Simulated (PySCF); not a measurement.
Substituent chemical shifts

Parent skeleton `[SiH3:1][CH:2]([SiH3:3])[SiH3:4]`; one hydrogen on atom 2 is replaced by X. Hydrogens on one atom are averaged.

[PySCF 2.14.0 with density-fitted response routines: GFN2-xTB geometry; PBE0/pcSseg-1 with gauge-including orbitals; one computed conformer; averaged over atoms made equivalent by symmetry, fast rotation or ring inversion; in vacuum; relativity neglected]

Referencing at the same level of theory: 29Si, 13C, 1H vs TMS.

Parent (X = H): Si1/Si3/Si4 -67.6, C2 -22.3, H(Si1)/H(Si3)/H(Si4) 4.07 ppm. Effects are Δδ = δ(X) − δ(H), positive for deshielding.

Question: Give Δδ (ppm) for X = CN, CH2OH, cPr, isopropenyl, OiPr, SO2CH3, OCHF2, cBu, 2-furyl.

Answer: 
```
          X                             SMILES  Si1/Si3/Si4     C2  H(Si1)/H(Si3)/H(Si4)
         CN         N#CC([SiH3])([SiH3])[SiH3]         +9.0   +2.8                 +0.17
      CH2OH          OCC([SiH3])([SiH3])[SiH3]         +2.9  +22.5                 -0.04
        cPr       [SiH3]C([SiH3])([SiH3])C1CC1         +0.1  +18.7                 -0.15
isopropenyl      C=C(C)C([SiH3])([SiH3])[SiH3]         +4.6  +28.0                 +0.03
       OiPr      CC(C)OC([SiH3])([SiH3])[SiH3]         -2.4  +77.9                 +0.05
     SO2CH3  CS(=O)(=O)C([SiH3])([SiH3])[SiH3]         -5.6  +58.5                 +0.08
      OCHF2      FC(F)OC([SiH3])([SiH3])[SiH3]         +2.2  +78.5                 +0.13
        cBu      [SiH3]C([SiH3])([SiH3])C1CCC1         -4.0  +24.1                 -0.15
    2-furyl     [SiH3]C([SiH3])([SiH3])c1ccco1         +4.3  +19.5                 +0.12
```

Question: Which position responds most, and to which substituents?

Answer: C2: from +2.8 ppm with CN to +78.5 ppm with OCHF2.

Timing: 10 timed runs behind this (PBE0/pcSseg-1 NMR shielding; inputs of 14 to 24 atoms) took 9.4 s to 2.2 min of wall time each (median 64 s), on one thread of various Arm Neoverse and Intel Xeon processors (where recorded). Some hosts were shared, so the times are rough.
